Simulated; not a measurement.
Reaction (ligand exchange at a B–C bond): `C#CCBCC` + silanol → `CCBO[SiH3]` + `C#CC`

Computed with an electronic-structure code on PBE0-D4/def2-TZVP structures; ΔE is electronic, products minus reactants. CCSD(T)/CBS is the MP2 limit (def2-TZVPP, def2-QZVPP) plus CCSD(T) − MP2 in def2-TZVPP, frozen cores. This one scheme is used for every species. Functionals use def2-TZVPP. One conformer a species, not always the lowest.

```csv
level,ΔE (kcal/mol)
PBE-D4,-30.7
ωB97X-V,-32.8
HF/def2-TZVPP,-37.9
MP2/def2-QZVPP,-31.4
```

What does CCSD(T)/CBS give? (An estimate is asked.)

Computed: -32.4 kcal/mol. The listed levels differ from it by 1.7, -0.4, -5.5, 1.0 kcal/mol.

Largest T1 diagnostic among the species: 0.011.

In def2-TZVPP, CCSD(T) changes the Hartree–Fock value by +5.1 kcal/mol (the triples alone add +0.7 kcal/mol) and MP2 changes it by +6.2 kcal/mol. The D4 term adds +1.4 kcal/mol with B3LYP and +0.8 kcal/mol with PBE0; it sums over pairs of atoms, weighted by their polarisabilities, and B3LYP, whose exchange is more repulsive, gets the larger term.

B3LYP here is the variant with VWN-RPA as its local correlation; programs differ in this.

CCSD(T)/CBS has its own doubt, a few kJ/mol and more with outer-core shells, so smaller differences from it don't rank the levels.

Wall times of runs on species here (6 to 15 atoms): PBE-D4/def2-TZVPP single point (4 runs), 0.7 to 16 s each; CCSD(T)/def2-TZVPP single point (4 runs), 5.5 s to 20 min each. They ran on 2 to 4 threads of Arm Neoverse V1 or Intel Xeon at 2.5 GHz (where recorded). Some hosts were shared, so the times are rough. The program was a development build.
